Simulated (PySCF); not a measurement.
Compounds:
1. `Fc1ccccn1`, C5H4FN
2. SMILES C[Si](C)(C)c1cc(F)cnn1, C7H11FN2Si
3. `FC(C(C(C=C)=C)(F)F)(F)F`, C6H5F5
4. `O=C(O)/C(=C/Cl)CCF`, C5H6ClFO2
5. 3-fluoroaniline (SMILES Nc1cccc(F)c1)
6. dimethylamine (SMILES CNC)

Non-relativistic Hamiltonian, single conformer, averaged over atoms made equivalent by symmetry, fast rotation or ring inversion, no solvent. GFN2-xTB geometry; NMR shieldings at PBE0/pcSseg-1/GIAO; PySCF 2.14.

Scale: $^{1}$H (σ = 31.72 ppm) and $^{13}$C (σ = 186.93 ppm) vs TMS (reference shieldings calculated alike). Acid and N–H amide carbonyl carbons lie up to 10 ppm further downfield in solution (hydrogen bonding). Shifts are as computed. Against solution values, carbons near 30 ppm lie about +3 ppm off and those near 130 ppm about +5 ppm; carbons on Cl a further +6 ppm. Of 1211 compounds with measured shifts, 218 miss one by over three times the rms of a fit or turn the order of signals round; such compounds aren't used in these exercises. Carbons bonded to Cl come out too deshielded. OH and NH positions are gas-phase values without hydrogen bonding to other molecules.

(1) Which show a $^{1}$H signal above 9 ppm from a carbon-bound hydrogen?

(2) Which show a $^{13}$C signal below 10 ppm?

(3) Which show a $^{13}$C signal between 160 and 185 ppm?

(4) Which give exactly 1 $^{13}$C signal?

## Answers

(1) 2 (9.47: hydrogen on an aromatic CH next to a ring nitrogen).

(2) 2 (-1.3: methyl carbon bonded to Si).

(3) 1 (174.2: aromatic carbon bearing fluorine); 2 (175.2, 171.7: substituted aromatic carbon next to a ring nitrogen, aromatic carbon bearing fluorine); 4 (169.6: carboxylic acid carbon); 5 (174.6: aromatic carbon bearing fluorine).

(4) 6 (δ 41.8).

Timing: 6 timed runs behind this (PBE0/pcSseg-1 NMR shielding; inputs of 10 to 22 atoms) took 11 s to 2 min of wall time each (median 27 s), on one thread of Arm Neoverse N1 (where recorded). Some hosts were shared with other jobs, which can slow a run.
